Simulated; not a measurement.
Polarisabilities and homonuclear dispersion coefficients (atomic units). Calculated with a radial shooting solver on a logarithmic mesh with Libxc functionals: non-relativistic Kohn-Sham, LB94 model potential, spin-polarised, spherical densities, point nucleus. Response by self-consistent Sternheimer equations with the Hartree and adiabatic LDA kernel. "Uncoupled" leaves out the induced potential. Quadrupole and octupole values are given only where no p, d or f shell is open. The Sternheimer factor gamma scales a distant field gradient at the nucleus by 1 - gamma.

He: configuration [He]; alpha1 (bohr^3) 1.390; alpha1, uncoupled 1.524; alpha2 (bohr^5) 2.563; alpha3 (bohr^7) 11.08; C6 1.468; C8 14.70; Sternheimer gamma 0.419; recommended alpha1 1.38375 +/- 2e-05
Li+: configuration [He]; alpha1 (bohr^3) 0.1985; alpha1, uncoupled 0.2124; alpha2 (bohr^5) 0.1226; alpha3 (bohr^7) 0.1837; C6 0.08167; C8 0.2795; Sternheimer gamma 0.258
Be2+: configuration [He]; alpha1 (bohr^3) 0.05391; alpha1, uncoupled 0.05684; alpha2 (bohr^5) 0.01638; alpha3 (bohr^7) 0.01232; C6 0.01171; C8 0.01990; Sternheimer gamma 0.186
B3+: configuration [He]; alpha1 (bohr^3) 0.02021; alpha1, uncoupled 0.02110; alpha2 (bohr^5) 0.003634; alpha3 (bohr^7) 0.001636; C6 0.002704; C8 0.002737; Sternheimer gamma 0.146
C4+: configuration [He]; alpha1 (bohr^3) 0.009193; alpha1, uncoupled 0.009533; alpha2 (bohr^5) 0.001091; alpha3 (bohr^7) 0.0003265; C6 0.0008344; C8 0.0005589; Sternheimer gamma 0.119
N5+: configuration [He]; alpha1 (bohr^3) 0.004762; alpha1, uncoupled 0.004914; alpha2 (bohr^5) 0.0004004; alpha3 (bohr^7) 0.00008539; C6 0.0003115; C8 0.0001474; Sternheimer gamma 0.101
O6+: configuration [He]; alpha1 (bohr^3) 0.002707; alpha1, uncoupled 0.002783; alpha2 (bohr^5) 0.0001696; alpha3 (bohr^7) 0.00002708; C6 0.0001321; C8 0.00004646; Sternheimer gamma 0.0880
F7+: configuration [He]; alpha1 (bohr^3) 0.001651; alpha1, uncoupled 0.001692; alpha2 (bohr^5) 0.00008002; alpha3 (bohr^7) 9.917e-06; C6 0.00006184; C8 0.00001692; Sternheimer gamma 0.0777
Ne8+: configuration [He]; alpha1 (bohr^3) 0.001063; alpha1, uncoupled 0.001087; alpha2 (bohr^5) 0.00004105; alpha3 (bohr^7) 4.063e-06; C6 0.00003171; C8 7.026e-06; Sternheimer gamma 0.0696

Recommended values: Schwerdtfeger and Nagle, table of static dipole polarisabilities (2023 update), measured or computed.

Cost: 9 timed runs behind this took 0.17 to 0.19 s of wall time each (median 0.18 s), on one thread (processor not recorded).
